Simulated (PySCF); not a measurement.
A series of related compounds: `C[C@@H]1C[P@@H]1=O`, C$_{3}$H$_{7}$OP; SMILES CC(=O)C[P@@]1(=O)C[C@H]1C, C$_{6}$H$_{11}$O$_{2}$P; `CCC[P@@]1(=O)C[C@H]1C`, C$_{6}$H$_{13}$OP; `C[C@@H]1C[P@]1(=O)c1ccco1`, C$_{7}$H$_{9}$O$_{2}$P; `[C@@H]1(C)C[P@@]1(=O)C1=COC=C1`, C$_{7}$H$_{9}$O$_{2}$P.

Computed data (PySCF 2.14): NMR shieldings at PBE0/pcSseg-1/GIAO, geometry: PBE0-D3(BJ)/def2-SVP. Gas phase, single conformer, relativity neglected, fast rotation and ring inversion assumed for equivalent nuclei.

Shifts are taken against calculated references (same method and geometry level): ³¹P (310.13 ppm) vs H3PO4.

Problem. How does the ³¹P shift change along the series?

Solution. 
```csv
compound,change,δ (ppm),HOMO–LUMO gap (eV)
C[C@@H]1C[P@@H]1=O,2-furyl replaced by H,-96.2,7.87
CC(=O)C[P@@]1(=O)C[C@H]1C,2-furyl replaced by CH2COCH3,-64.9,6.36
CCC[P@@]1(=O)C[C@H]1C,2-furyl replaced by nPr,-70.0,7.72
C[C@@H]1C[P@]1(=O)c1ccco1,base,-80.3,6.07
C[C@@H]1C[P@@]1(=O)c1ccoc1,2-furyl replaced by 3-furyl,-81.1,6.49
```

Run times: 5 timed runs behind this (PBE0/pcSseg-1 NMR shielding; inputs of 12 to 21 atoms) took 16 to 81 s of wall time each (median 37 s), on one thread of various Arm Neoverse and Intel Xeon processors. The hosts were shared with other jobs, which can slow a run.
